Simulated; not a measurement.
Excited configurations of neutral radium: one electron is placed in a higher orbital outside [Rn] 7s1. The ground configuration is [Rn] 7s2. Method: scalar-relativistic Kohn-Sham, PBEsol, spin-polarised, spherical densities, point nucleus; open shells are filled with parallel spins first (spin-orbit coupling, left out, can overturn this in heavy ions); computed with a radial shooting solver on a logarithmic mesh with Libxc functionals. Excitation = E - E(ground); binding = E(ion) - E, where the ion is the core of charge +1; n* = 1/sqrt(2 binding) in atomic units, and the quantum defect is n - n*.

| outer orbital | excitation (eV) | binding (eV) | n* | quantum defect | eigenvalue (eV) |
|---|---|---|---|---|---|
| 5f | 4.227 | 1.054 | 3.593 | 1.407 | -0.398 |
| 6d | 1.521 | 3.759 | 1.902 | 4.098 | -1.385 |
| 7p | 1.948 | 3.333 | 2.020 | 4.980 | -1.827 |
| 7d | 3.833 | 1.448 | 3.066 | 3.934 | -0.764 |
| 7f | 4.639 | 0.642 | 4.605 | 2.395 | -0.377 |

The Delta-SCF ionisation energy is 5.281 eV (NIST Atomic Spectra Database: 5.278 eV, measured). Self-interaction in the functional shifts the binding energies and quantum defects, so they are the method's values and not measured ones.

Run times: 7 timed runs behind this needed 0.45 to 1.5 s of wall time each (median 0.49 s), on one thread (processor not recorded).
